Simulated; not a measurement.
Reactions of `[BH2][GeH2][SiH3]`.

Calculated with an electronic-structure code (gas phase, PBE0-D4/def2-TZVP geometries, no zero-point term in ΔE). CCSD(T)/CBS is the MP2 limit (def2-TZVPP, def2-QZVPP) plus CCSD(T) − MP2 in def2-TZVPP, frozen cores. This one scheme is used for every species. DFT in def2-TZVPP. For Br, Ga, Ge outer-core shells are correlated without core-valence functions, which leaves a few kJ/mol of doubt a bond. Scalar relativity is left out up to krypton. One conformer a species, not always the lowest.

```
                                                                         reaction  MP2/CBS(def2) (kJ/mol)  HF/CBS(def2) (kJ/mol)  ωB97M-V (kJ/mol)  CCSD/CBS(def2) (kJ/mol)  CCSD(T)/CBS(def2) (kJ/mol)
                      `[BH2][GeH2][SiH3]` + `FBr` → `[BH2][GeH2][Br]` + `F[SiH3]`                    -454                   -481              -425                     -440                        -432
                `[BH2][GeH2][SiH3]` + `C[SiH3]` → `[BH2][GeH2][CH2][SiH3]` + SiH₄                      30                     30                34                       33                          33
               `[BH2][GeH2][SiH3]` + `BB(N)O` → `BB(N)[SiH3]` + `[BH2][GeH2][OH]`                     121                    119               118                      121                         120
`[BH2][GeH2][SiH3]` + `C#[C][GaH][CH3]` → `[BH2][GaH][CH3]` + `C#[C][GeH2][SiH3]`                      43                     40                39                       41                          42
                              `[BH2][GeH2][SiH3]` + H–F → `[F][GeH2][SiH3]` + BH₃                     -41                    -87               -54                      -44                         -41
                               `[BH2][GeH2][SiH3]` + HCl → `BCl` + `[SiH3][GeH3]`                    -103                   -115              -106                      -98                         -99
                            `[BH2][GeH2][SiH3]` + CH₄ → `[BH2][GeH2][CH3]` + SiH₄                      44                     33                44                       44                          46
          `[BH2][GeH2][SiH3]` + trimethylsilane → `B[Si](C)(C)C` + `[SiH3][GeH3]`                      31                     24                26                       28                          28
                        `[BH2][GeH2][SiH3]` + `C#CO` → `C#C[O][GeH2][SiH3]` + BH₃                     -42                    -57               -40                      -35                         -35
                              `[BH2][GeH2][SiH3]` + H–F → `[BH2][GeH2][F]` + SiH₄                     -24                    -72               -38                      -29                         -25
```

Largest T1 diagnostic: 0.014, for `BB(N)[SiH3]`.

Wall-clock times of runs on species here (2 to 16 atoms): PBE0-D4/def2-TZVPP single point (26 runs), 0.15 to 4.7 s each on 2 to 4 threads; CCSD(T)/def2-QZVPP single point (10 runs), 0.75 to 33 s each on 2 to 4 threads, plus one NVIDIA H100 GPU for 2 of the runs; wB97M-V/def2-TZVPP single point (26 runs), 0.55 to 19 s each on 2 to 4 threads; PBE0-D4/def2-TZVP relaxation (26 runs), 0.65 s to 1.9 min each on 2 to 4 threads; CCSD(T)/def2-TZVPP single point (26 runs), 0.25 s to 22 min each on 2 to 4 threads, plus one NVIDIA H100 GPU for 2 of the runs; PBE0-D4/def2-TZVP vibrational analysis (24 runs), 1.2 s to 4.7 min each on 2 to 4 threads. They ran on various AMD EPYC, Arm Neoverse and Intel Xeon processors (where recorded). Some hosts and some GPUs were shared with other jobs. The program was a development build.
